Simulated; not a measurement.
Isolated molecules relaxed with PBE0-D4/def2-TZVP; ΔE leaves out vibrations. CCSD(T)/CBS is the MP2 limit (def2-TZVPP, def2-QZVPP) plus CCSD(T) − MP2 in def2-TZVPP, frozen cores. DFT in def2-TZVPP. B3LYP here is the variant with VWN-RPA as its local correlation; programs differ in this. Elements past krypton have def2 core potentials. For Sn outer-core shells are correlated without core-valence functions, which leaves a few kJ/mol of doubt a bond. One conformer a species, not always the lowest.

Consider the formal exchange of groups at the Al–Sn bond: `[OH][SnH2][AlH2]` + `B[SiH2]OC` → `CO[SiH2][BH][AlH2]` + `[OH][SnH3]`.

```tsv
level	ΔE (kJ/mol)	difference from CCSD(T)/CBS
PBE-D4	49.5	-7.7
r2SCAN-D4	50.6	-6.6
PBE0-D4	51.7	-5.5
B3LYP-D4	55.0	-2.2
ωB97M-V	52.2	-5.0
B2PLYP	57.7	0.5
PBE	51.1	-6.1
PBE0	53.1	-4.1
B3LYP	57.5	0.3
MP2/def2-TZVPP	58.8	1.6
SCS-MP2/def2-TZVPP	58.4	1.2
CCSD/def2-TZVPP	53.3	-3.9
CCSD(T)/def2-TZVPP	52.0	-5.2
MP2/def2-QZVPP	61.7	4.5
HF/CBS(def2)	60.2	3.0
MP2/CBS(def2)	64.0	6.8
CCSD(T)/CBS	57.2	0
```

Largest T1 diagnostic among the species: 0.014.

CCSD(T)/CBS has its own doubt, a few kJ/mol and more with outer-core shells, so smaller differences from it don't rank the levels.

Wall-clock times of runs on species here (6 to 13 atoms): PBE-D4/def2-TZVPP single point (4 runs), 0.8 to 3.3 s each; CCSD(T)/def2-TZVPP single point (4 runs), 9 s to 5.8 min each. They ran on 2 to 4 threads of Arm Neoverse V1 or Arm Neoverse V2. The hosts were shared, and the program was a development build.
